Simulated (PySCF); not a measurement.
The bridging unit E of a benzo-fused heterole is swapped. Isolated molecules, 0 K electronic values unless said otherwise. Strings in code marks are SMILES.

Computed with PBE0-D3(BJ)/def2-TZVP // PBE0-D3(BJ)/def2-SVP run with PySCF. Excitations are Tamm–Dancoff values on a coarser integration grid. The basis has no diffuse functions, so Rydberg states are missing or too high.

A: E = [BH] (`B1C=Cc2ccccc21`)
B: E = [NH] (`c12cc[nH]c1cccc2`)
C: E = C(C)(C) (`CC1(C)C=Cc2ccccc21`)
D: E = [GeH2] (`c1[c]2[GeH2][CH]=Cc2ccc1`)
E: E = [GaH] (`[CH]1=Cc2cccc[c]2[GaH]1`)
F: E = S(=O)(=O) (`S1(=O)(c2c(cccc2)C=C1)=O`)

Q: Pick the species with the highest T1 excitation (TDA).

A: B (3.44 eV); next is C (3.18 eV).
